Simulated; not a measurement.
GaCl2(nPr) (C3H7Cl2Ga). Total charge 0; singlet. Geometry B3LYP-D4/def2-SVP, basis def2-TZVP.

```xyz
13

C    -0.301   -0.159    0.728
C     0.149    0.189   -0.701
C    -0.979    0.798   -1.537
Cl    1.501   -3.064    1.957
Cl    2.570    0.270    2.904
Ga    1.144   -0.936    1.812
H    -0.659    0.741    1.255
H    -1.129   -0.887    0.712
H     0.529   -0.716   -1.206
H     0.997    0.895   -0.665
H    -1.355    1.728   -1.080
H    -0.637    1.038   -2.557
H    -1.830    0.102   -1.623
```

```tsv
run	HOMO (eV)	LUMO (eV)
A	-7.13	-2.06
B	-10.51	0.44
C	-8.37	-1.28
D	-11.22	1.66
E	-7.42	-1.85
```

Problem. The runs used HF, PBE, PBE0, r2SCAN, ωB97M-V. Estimate which is which.

Solution. A PBE (0 % exact exchange); B ωB97M-V (range-separated); C PBE0 (25 % exact exchange); D HF (100 % exact exchange); E r2SCAN (0 % exact exchange). Exact exchange lowers occupied and raises empty levels; among semilocal functionals meta-GGAs tend to open the gap a little, and such runs are hard to tell apart. The gap grows from 5.07 eV (PBE) to 12.88 eV (HF).

Time and hardware: 5 timed runs behind this (inputs of 13 atoms) needed 3.8 to 16 s of wall time each (median 6 s), on 4 threads of Arm Neoverse V1. For example: wB97M-V/def2-TZVP single point, 16 s. The hosts were shared with other jobs. The program was a development build.
